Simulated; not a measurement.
Reactions of `O[SiH2]O[SiH2]S`.

Calculated with an electronic-structure code (gas phase, PBE0-D4/def2-TZVP geometries, no zero-point term in ΔE). CCSD(T)/CBS adds triple-zeta CCSD(T) − MP2 to the extrapolated MP2 energy (def2 sets, frozen cores). This one scheme is used for every species. DFT in def2-TZVPP. One conformer a species, not always the lowest.

```tsv
reaction	CCSD(T)/CBS(def2) (kJ/mol)
`O[SiH2]O[SiH2]S` + `OCO` → `OCO[SiH2]O` + `O[SiH2]S`	21
`O[SiH2]O[SiH2]S` + CH₃OH → `CO[SiH2]S` + `O[SiH2]O`	24
`O[SiH2]O[SiH2]S` + `FBS` → `O[SiH2]SBF` + `O[SiH2]S`	66
`O[SiH2]O[SiH2]S` + `N[SiH3]` → `O[SiH2]N[SiH3]` + `O[SiH2]S`	?
`O[SiH2]O[SiH2]S` + `[CH3][Al]([OH])[SiH3]` → `[CH3][Al]([OH])[SiH2]O` + `[SiH3]O[SiH2]S`	48
`O[SiH2]O[SiH2]S` + `OCF` → `OC(F)[SiH2]S` + `O[SiH2]O`	139
`O[SiH2]O[SiH2]S` + `C[Si](O)(F)F` → `O[SiH2]C[Si](O)(F)F` + `O[SiH2]S`	?
`O[SiH2]O[SiH2]S` + `[SiH3]S` → `[SiH3]S[SiH2]S` + `O[SiH2]O`	?
`O[SiH2]O[SiH2]S` + `N=CF` → `O[SiH2]/N=C/F` + `O[SiH2]S`	68
`O[SiH2]O[SiH2]S` + `CN[SiH2]Cl` → `CN([SiH2]O)[SiH2]Cl` + `O[SiH2]S`	64
```

Fill in the missing values. (Estimate.)

The calculation gave: `O[SiH2]O[SiH2]S` + `N[SiH3]` → `O[SiH2]N[SiH3]` + `O[SiH2]S`: +53.4 kJ/mol; `O[SiH2]O[SiH2]S` + `C[Si](O)(F)F` → `O[SiH2]C[Si](O)(F)F` + `O[SiH2]S`: +114.7 kJ/mol; `O[SiH2]O[SiH2]S` + `[SiH3]S` → `[SiH3]S[SiH2]S` + `O[SiH2]O`: +50.2 kJ/mol.

Largest T1 diagnostic: 0.014, for `FBS`.

Wall times of runs on species here: PBE0-D4/def2-TZVP vibrational analysis (15 runs), 15 s to 5.7 min each. They ran on 2 to 4 threads of various AMD EPYC, Arm Neoverse and Intel Xeon processors (where recorded), plus one NVIDIA H100 GPU for one of the runs. Some shared hosts and GPUs; development build.
